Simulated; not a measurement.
Ideal-gas functions of AlClH5NSi (`[SiH3][NH][AlH][Cl]`) at 600 K and 1 bar, from a frequency run at PBE0-D4/def2-TZVP.

Molar mass 109.57 g/mol, point group Cs (symmetry number 1), electronic degeneracy 1, moments of inertia 79.823, 303.837, 377.862 u Å². Harmonic wavenumbers (cm⁻¹, unscaled): 58, 98, 128, 263, 425, 498, 508, 588, 650, 718, 779, 940, 940, 957, 987, 1149, 1984, 2202, 2210, 2252, 3575.

Use S(trans) = R[1.5 ln M + 2.5 ln T − 1.1517]; rotational temperatures θ = 24.2544 K / I; S(rot) = R[ln(√π/σ · √(T³/θAθBθC)) + 1.5]; for each mode x = 1.438777 ν̃/T, S = R[x/(eˣ − 1) − ln(1 − e⁻ˣ)] and H = RT x/(eˣ − 1); 1 cm⁻¹ = 0.0119627 kJ/mol; R = 8.31446 J/(mol·K).

Q: By hand: the entropy, in J/(mol·K).

A: Translation 182.0. Rotation: θ = 0.3039, 0.0798, 0.0642 K, giving 123.9. Vibration, mode by mode: 24.72, 20.37, 18.17, 12.28, 8.51, 7.32, 7.17, 6.11, 5.42, 4.75, 4.23, 3.12, 3.12, 3.02, 2.86, 2.10, 0.41, 0.27, 0.26, 0.24, 0.02, in all 134.5. Electronic 0.0. Sum 440.4 J/(mol·K).

Q: By hand: H − E and G − E in kJ/mol, counted from the electronic energy.

A: Zero-point energy ½ × 21909 × 0.0119627 = 131.0; thermal vibration 39.5; translation, rotation and pV give 4 RT = 20.0. H − E = 190.5 kJ/mol, and G − E = 190.5 − 600 × 440.4/1000 = -73.7 kJ/mol.

Vibration gives 31 % of the entropy, 63.3 J/(mol·K) of it from the modes under 150 cm⁻¹: soft modes count most, and the harmonic formula is weakest for them. The sum counts one conformer and one mirror image; others add a mixing term.

Wall times of runs on this molecule (9 atoms): PBE0-D4/def2-TZVP relaxation, 67 s; PBE0-D4/def2-TZVP vibrational analysis, 3.2 min. They ran on 2 threads of Arm Neoverse V1. The hosts were shared, and the program was a development build.
